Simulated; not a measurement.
Values are calculated unless marked as measured or tabulated.
The rutherfordium ion Rf4+, configuration [Rn] 5f14. Code: a radial shooting solver on a logarithmic mesh with Libxc functionals. Model: scalar-relativistic Kohn-Sham, PBE, spin-unpolarised, spherical densities, point nucleus.

Unscreened Slater integrals over Kohn-Sham orbitals (cm^-1).

\begin{tabular}{lr}
integral & value \\ \hline
F0(5f,5f) & 214220 \\
F2(5f,5f) & 107080 \\
F4(5f,5f) & 70328 \\
F6(5f,5f) & 51817 \\
F0(5f,6p) & 160090 \\
F2(5f,6p) & 67444 \\
G2(5f,6p) & 39376 \\
G4(5f,6p) & 29824 \\
F0(5f,6s) & 188160 \\
G3(5f,6s) & 55257 \\
F0(5f,5d) & 242950 \\
F2(5f,5d) & 119060 \\
F4(5f,5d) & 78079 \\
G1(5f,5d) & 145010 \\
G3(5f,5d) & 90208 \\
G5(5f,5d) & 64638 \\
F0(6p,6p) & 138730 \\
F2(6p,6p) & 76246 \\
F0(6p,6s) & 152510 \\
G1(6p,6s) & 91635 \\
F0(6p,5d) & 169400 \\
F2(6p,5d) & 55520 \\
G1(6p,5d) & 15287 \\
G3(6p,5d) & 14809 \\
F0(6s,6s) & 174010 \\
F0(6s,5d) & 204420 \\
G2(6s,5d) & 35889 \\
F0(5d,5d) & 286380 \\
F2(5d,5d) & 151180 \\
F4(5d,5d) & 103310 \\
\end{tabular}

The run behind this took 0.23 s of wall time on one thread (processor not recorded).
